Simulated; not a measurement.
Two isomers of CH9NOSi2: A = `CN([SiH3])[SiH2]O`, B = `C[Si](N)(O)[SiH3]`.

Isolated molecules relaxed with PBE0-D4/def2-TZVP; ΔE leaves out vibrations. CCSD(T)/CBS adds triple-zeta CCSD(T) − MP2 to the extrapolated MP2 energy (def2 sets, frozen cores). Functionals use def2-TZVPP. Each species was taken in one conformer, which may not be the lowest.

**Question.** Which isomer does CCSD(T)/CBS put lower? Give the gap. (An estimate is asked.)

**Answer.** Computed: B, by 29.4 kJ/mol.

**Question.** Give E(B) − E(A) in kJ/mol with HF/def2-TZVPP, PBE-D4, MP2/def2-TZVPP, r2SCAN-D4, CCSD(T)/def2-TZVPP, B2PLYP, ωB97M-V. (An estimate is asked.)

**Answer.** Computed: HF/def2-TZVPP -10.9, PBE-D4 -48.1, MP2/def2-TZVPP -20.9, r2SCAN-D4 -40.7, CCSD(T)/def2-TZVPP -25.8, B2PLYP -26.4, ωB97M-V -28.1. None reverses the order clearly.

Largest T1 diagnostic: 0.012.

In def2-TZVPP, CCSD(T) changes the Hartree–Fock value by −15.0 kJ/mol (the triples alone add −1.3 kJ/mol) and MP2 changes it by −10.0 kJ/mol. From PBE to PBE0 (25 % exact exchange), in def2-TZVPP and without D4, E(B) − E(A) moves by +5.1 kJ/mol.

Wall-clock times of runs on species here (14 atoms): PBE-D4/def2-TZVPP single point (2 runs), 4.3 to 7 s each; PBE0-D4/def2-TZVP relaxation (2 runs), 20 s to 1.9 min each. They ran on one NVIDIA H100 GPU, with 2 threads of AMD EPYC 7R13. The hosts and some GPUs were shared, and the program was a development build.
